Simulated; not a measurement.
# Which method gave which barrier?

Saddle point of CH9ClSi2, singlet (CH₆Si ([CH3][SiH3]) + SiH₃Cl ([SiH3][Cl]) → CH₆Si ([CH3][SiH3]) + SiH₃Cl ([SiH3][Cl]); bonds formed: Si1–Cl7, C2–Si6; bonds broken: Si1–C2, Si6–Cl7), PBE0-D4/def2-TZVP structure:

```
13
angstrom
Si -0.4450 1.1978 0.7770
C -0.3679 0.1263 -0.9827
H -0.3679 0.5711 2.1092
H -1.9209 1.3156 0.5305
H 0.0352 2.5857 0.6190
Si 0.5498 -1.3889 0.0721
Cl 1.9816 0.5908 0.6286
H 0.4423 -1.5357 1.5350
H -0.5369 -2.2828 -0.4502
H 1.7601 -1.8995 -0.6033
H -1.3608 -0.1669 -1.3080
H -0.1678 1.1791 -1.2630
H 0.3983 -0.2927 -1.6641
```

Computed with an electronic-structure code (basis: def2-TZVPP, with def2-QZVPP for the basis limit); correlated methods freeze the cores. Extrapolation: Hartree–Fock as exp(−7.88 √X), correlation as X^−2.97. Four methods, as single points on the PBE0-D4 structures, gave these electronic barriers from the start structure: 55.47, 59.77, 68.71, 83.60 kcal/mol.

Task: The methods were, in alphabetical order, BHLYP-D4, HF, PBE-D4, r2SCAN-D4. Which gave which? (Judge from chemistry; the calculation decides.)

Result: By the calculation: PBE-D4 55.47; r2SCAN-D4 59.77; BHLYP-D4 68.71; HF 83.60 kcal/mol. For comparison, CCSD(T) at an estimated basis limit (MP2 extrapolated from triple and quadruple zeta, plus CCSD(T) − MP2 in triple zeta) gives 63.17 kcal/mol.

T1 diagnostic: at most 0.011.

Ligand swaps between two centres remove the fluorinated layer in thermal atomic layer etching, and scramble precursors in the gas phase.

Labels in which every atom is bracketed show which atoms are joined, not bond orders.

For scale, one of the runs: CCSD(T)/def2-TZVPP, 283 basis functions, launched by `dft run in.yaml --threads 8 --pin off --events-out ev --progress --plain --max-ram 19148MiB`. The run took 78 s on 8 CPU threads of an Arm Neoverse V2 (shared host), with 7.6 GiB of host memory at its peak.
